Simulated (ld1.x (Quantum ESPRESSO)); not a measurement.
**Pseudopotential generation for Np: TM, PBE, scalar-relativistic.**

neptunium (Np), norm-conserving Troullier–Martins (Kleinman–Bylander form), made with ld1.x (Quantum ESPRESSO) 7.5 (PBE, scalar-relativistic). Core [Xe] 4f14 5d10, reference 5f4 6s2 6p6 6d1 7s2 7p0. Waves: 6p (bound): rc 2.50 bohr; 6d (bound): rc 2.65 bohr; 5f (bound): rc 1.55 bohr; 6s (bound): rc 2.05 bohr. Local part: the s channel. Core correction: a·sin(br)/r model core inside 0.95 bohr.

Occupied shells without a wave of their own: 7s. They enter only through the test configuration that unscreens the potential, and ld1.x also counts them in the model core charge.

(1) Does this generation succeed?

Results:

(1) No. ld1.x (Quantum ESPRESSO) 7.5 stopped with "run_pseudo: Errors in PS-KS equation": the pseudo-atom solver did not find the valence states with the expected number of nodes, which is the usual sign of a ghost state. Before that it printed "Warning: n=4, l=3 expected 0 nodes, found 1".

Time and hardware: the calculation behind this lasted 0.82 s of wall time on one thread (processor not recorded).
